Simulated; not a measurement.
Reactions of `FC=N[SiH3]`.

Program: an electronic-structure code. Geometries: PBE0-D4/def2-TZVP. ΔE: electronic, gas phase. CCSD(T)/CBS is the MP2 limit (def2-TZVPP, def2-QZVPP) plus CCSD(T) − MP2 in def2-TZVPP, frozen cores. This one scheme is used for every species. Double bonds are as drawn, so ΔE can hold a change between cis and trans. DFT in def2-TZVPP. B3LYP here is the variant with VWN-RPA as its local correlation; programs differ in this. For Ge outer-core shells are correlated without core-valence functions, which leaves a few kJ/mol of doubt a bond. Scalar relativity is left out up to krypton. Each species was taken in one conformer, which may not be the lowest.

```
                                                                             reaction  B3LYP-D4 (kJ/mol)  ωB97M-V (kJ/mol)  CCSD(T)/CBS(def2) (kJ/mol)
                                          `F/C=N/[SiH3]` + H₂S → `[SiH3]/N=C\S` + H–F                 -2                 7                          -9
                                      `F/C=N/[SiH3]` + `CSBO` → `CSBO[SiH3]` + `N=CF`                -41               -39                         -43
                  `F/C=N/[SiH3]` + `C[Si](N)(F)BO` → `O[SiH2]/N=C/F` + `B[Si](C)(N)F`                 43                41                          37
 `F/C=N/[SiH3]` + `[OH][Ge]1([F])[CH2][O]1` → `F/C=N/[SiH2]F` + `[OH][GeH]1[CH2][O]1`                -99               -98                        -101
                            `F/C=N/[SiH3]` + `COC1=CC1` → `[SiH3]OC1=CC1` + `C/N=C\F`                -52               -51                         -56
                                        `F/C=N/[SiH3]` + `NCS` → `NCS[SiH3]` + `N=CF`                 -5                -6                          -8
                            `F/C=N/[SiH3]` + `C[SiH2]N` → `N[SiH2][SiH3]` + `C/N=C\F`                110               120                         115
                                  `F/C=N/[SiH3]` + `CB(C)C` → `CB(C)C[SiH3]` + `N=CF`                 38                34                          33
`F/C=N/[SiH3]` + `[CH3][Ge]([CH3])([F])[F]` → `[CH3][Ge]([F])([F])[SiH3]` + `C/N=C\F`                 93               103                         102
                         `F/C=N/[SiH3]` + `[OH][AlH2]` → `[AlH2][O]/C=N\[SiH3]` + H–F                 -7                -3                         -12
```

Largest T1 diagnostic: 0.015, for `[SiH3]/N=C\S`.

Wall-clock times of runs on species here (2 to 16 atoms): PBE0-D4/def2-TZVPP single point (26 runs), 0.15 to 7.5 s each on 2 to 4 threads, plus one NVIDIA H100 GPU for one of the runs; wB97M-V/def2-TZVPP single point (26 runs), 0.55 to 20 s each on 2 to 4 threads, plus one NVIDIA H100 GPU for one of the runs; CCSD(T)/def2-QZVPP single point (5 runs), 0.75 s to 5.7 min each on 2 threads, plus one NVIDIA H100 GPU for one of the runs; PBE0-D4/def2-TZVP vibrational analysis (19 runs), 1.2 s to 4.9 min each on 2 to 4 threads. They ran on various AMD EPYC, Arm Neoverse and Intel Xeon processors (where recorded). Some hosts and some GPUs were shared, so the times are rough. The program was a development build.
